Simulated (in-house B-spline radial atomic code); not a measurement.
## How G0W0 and RPA depend on the start: the livermorium ion Lv⁵⁺

Configuration [Rn] 5f14 6d10 7s1, highest spin. Computed with a B-spline radial code for spherical atoms: all electrons, scalar-relativistic (spin-free one-electron X2C), finite nucleus, each spin shell either full or empty, empty states to l = 9 with an (l + 1/2)⁻⁴ tail; G0W0 by contour deformation at full frequency.

The configuration is carried over from the isoelectronic series.

Without the two-electron picture change, the correlation of inner shells comes somewhat too large for so heavy an element.

```json
{"start": "Hartree-Fock", "mean-field 7s up (eV)": "-73.36", "G0W0 (eV)": "-75.14", "QP weight": "0.976", "RPA correlation (Eh)": "-10.576"}
{"start": "LDA VWN5", "mean-field 7s up (eV)": "-69.30", "G0W0 (eV)": "-75.29", "QP weight": "0.943", "RPA correlation (Eh)": "-11.152"}
{"start": "PBE", "mean-field 7s up (eV)": "-68.93", "G0W0 (eV)": "-75.22", "QP weight": "0.943", "RPA correlation (Eh)": "-11.147"}
{"start": "PBE0", "mean-field 7s up (eV)": "-70.32", "G0W0 (eV)": "?", "QP weight": "?", "RPA correlation (Eh)": "?"}
{"start": "r2SCAN", "mean-field 7s up (eV)": "-69.36", "G0W0 (eV)": "-75.22", "QP weight": "0.951", "RPA correlation (Eh)": "-11.041"}
{"start": "HSE06", "mean-field 7s up (eV)": "-69.87", "G0W0 (eV)": "-75.22", "QP weight": "0.959", "RPA correlation (Eh)": "-11.003"}
{"start": "B3LYP (VWN-RPA)", "mean-field 7s up (eV)": "-70.13", "G0W0 (eV)": "-75.30", "QP weight": "0.958", "RPA correlation (Eh)": "-11.025"}
{"start": "SCAN", "mean-field 7s up (eV)": "-69.01", "G0W0 (eV)": "-75.19", "QP weight": "0.951", "RPA correlation (Eh)": "-11.066"}
{"start": "TPSS", "mean-field 7s up (eV)": "-68.81", "G0W0 (eV)": "-75.21", "QP weight": "0.945", "RPA correlation (Eh)": "-11.126"}
{"start": "BHandHLYP", "mean-field 7s up (eV)": "-71.61", "G0W0 (eV)": "-75.24", "QP weight": "0.968", "RPA correlation (Eh)": "-10.848"}
{"start": "CAM-B3LYP", "mean-field 7s up (eV)": "-71.82", "G0W0 (eV)": "-75.33", "QP weight": "0.966", "RPA correlation (Eh)": "-10.974"}
{"start": "LC-wPBE", "mean-field 7s up (eV)": "-73.10", "G0W0 (eV)": "-75.27", "QP weight": "0.970", "RPA correlation (Eh)": "-10.997"}
{"start": "wB97X", "mean-field 7s up (eV)": "-72.49", "G0W0 (eV)": "?", "QP weight": "?", "RPA correlation (Eh)": "?"}
{"start": "PBEsol", "mean-field 7s up (eV)": "-69.01", "G0W0 (eV)": "-75.23", "QP weight": "0.943", "RPA correlation (Eh)": "-11.149"}
{"start": "BLYP", "mean-field 7s up (eV)": "-68.84", "G0W0 (eV)": "-75.30", "QP weight": "0.940", "RPA correlation (Eh)": "-11.149"}
{"start": "r2SCAN0", "mean-field 7s up (eV)": "-70.69", "G0W0 (eV)": "-75.21", "QP weight": "0.963", "RPA correlation (Eh)": "-10.92"}
{"start": "LDA exchange-only", "mean-field 7s up (eV)": "-67.87", "G0W0 (eV)": "-75.34", "QP weight": "0.930", "RPA correlation (Eh)": "-11.152"}
```

(1) What G0W0 level, weight and RPA correlation energy follow from the wB97X start?

(2) What G0W0 level, weight and RPA correlation energy follow from the PBE0 start?

(3) How much of the dependence on the start does G0W0 remove?

Results:

(1) G0W0 level -75.20 eV, weight 0.970, RPA correlation -10.956 hartree.

(2) G0W0 level -75.21 eV, weight 0.961, RPA correlation -10.993 hartree.

(3) The mean-field levels span 5.49 eV and the G0W0 levels 0.201 eV.

Time and hardware: 15 timed runs behind this took 19 to 26 s of wall time each (median 24 s), on one thread (processor not recorded).
